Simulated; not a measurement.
Li+, configuration [He].

Method: scalar-relativistic Kohn-Sham, PBE, spin-unpolarised, spherical densities, finite nucleus; Fermi nuclear charge, rms radius 2.444 fm; computed with a radial shooting solver on a logarithmic mesh with Libxc functionals.

Energy parts (hartree):
total: -7.25756
kinetic: 7.21755
electron-nucleus: -16.09286
Hartree: 3.27912
exchange-correlation: -1.66137

Orbitals (lengths in bohr, moments of r in powers of bohr):
| orbital | occ. | eigenvalue (hartree) | <r^2> |
|---|---|---|---|
| 1s | 2 | -2.22019 | 0.4598 |

The highest occupied level is 1s at -60.415 eV. The electron density at the nucleus is 13.93 e/bohr^3 (large components only). Summed over all electrons, <r^2> = 0.9195 bohr^2, which gives a Langevin (diamagnetic) susceptibility term of -0.728 x 10^-6 cm^3/mol.

Time and hardware: the run behind this took 0.31 s (wall time) on one thread (processor not recorded).
